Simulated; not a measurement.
System: LiCl, net charge 0, singlet state. 
Structure (B3LYP-D3(BJ)/def2-TZVP minimum search):
```
Li
Cl 1 2.0169
```
Charge 0, spin multiplicity 1.

Wanted: vertical electron affinity (to the doublet state of charge -1; a negative value means that the extra electron is unbound and the number depends on the basis; each state is the SCF solution reached for its spin), in eV. Correlated levels leave the core frozen unless marked. Open shells are spin-unrestricted. No spin-orbit coupling. Non-relativistic. Anions need diffuse functions: def2-D sets add few. Basis-set limits of correlation are two-point, X^-3; Hartree-Fock from the larger set.

| level | program | vertical electron affinity (eV) |
|---|---|---|
| PBE/def2-TZVPD | unnamed code | 0.57 |
| r2SCAN/def2-TZVPD | unnamed code | 0.50 |
| wB97X-V/def2-TZVPD | unnamed code | 0.47 |
| CCSD/def2-TZVPPD | unnamed code | 0.47 |
| CCSD/def2-QZVPPD | unnamed code | 0.49 |
| CCSD(T)/CBS(def2-TZVPPD,def2-QZVPPD) | unnamed code | 0.50 |
